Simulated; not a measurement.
Family: M@Si12 hexagonal prisms. Gas-phase values, no solvent. Each species was relaxed from one start; no search for lower structures was made at this level. Multiplicities of some members were assumed. In the def2 sets, heavy atoms carry core potentials.

The HOMO from two functionals at the same geometries (r2SCAN-D4/def2-SVP), both: PBE-D3(BJ)/def2-TZVP and B3LYP-D3(BJ)/def2-TZVP. B3LYP has the VWN-RPA correlation part, as in Gaussian.

| species | PBE-D3(BJ)/def2-TZVP (eV) | B3LYP-D3(BJ)/def2-TZVP (eV) |
|---|---|---|
| M = W (W@Si12) | -5.71 | -6.22 |
| M = Ru (Ru@Si12) | -4.89 | -5.75 |
| M = Os | -4.76 | -5.51 |

Over these rows, drawn at random from the members with no instability flagged (it was tested for open shells, ions and some series alone), PBE minus B3LYP-D3(BJ): mean +0.71 eV, from +0.51 eV to +0.86 eV.
